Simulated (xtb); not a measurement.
xtb was given this input:
```
$ xtb mol.xyz --gfn 2 --chrg 1 --etemp 3000 --json

# file mol.xyz
10

C      1.19583758     0.44969545     0.01635498
C      0.11244085    -0.58985777    -0.10810486
O     -1.23887289     0.00688410     0.06505552
H      2.16079891    -0.03208078    -0.11694929
H      1.10785954     1.21818296    -0.74879306
H      1.19800139     0.91487790     0.99990230
H      0.18900047    -1.36284552     0.65772566
H      0.09877132    -1.05924675    -1.09266312
H     -1.38731690     0.69064509    -0.62525076
H     -1.30580219     0.41636824     0.95608340
```

**Question.** What does this run give for the total energy (a free energy at this electronic temperature), partial charges in atom order, HOMO-LUMO gap?

**Answer.** 
```
Item                                                                                                                                               Value
-----------------------------------------------------------  -------------------------------------------------------------------------------------------
total energy (a free energy at this electronic temperature)                                                                                  -11.4335 Eh
partial charges in atom order                                C1 -0.15, C2 0.03, O3 -0.22, H4 0.12, H5 0.08, H6 0.08, H7 0.13, H8 0.13, H9 0.40, H10 0.40
HOMO-LUMO gap                                                                                                                                    8.99 eV
```
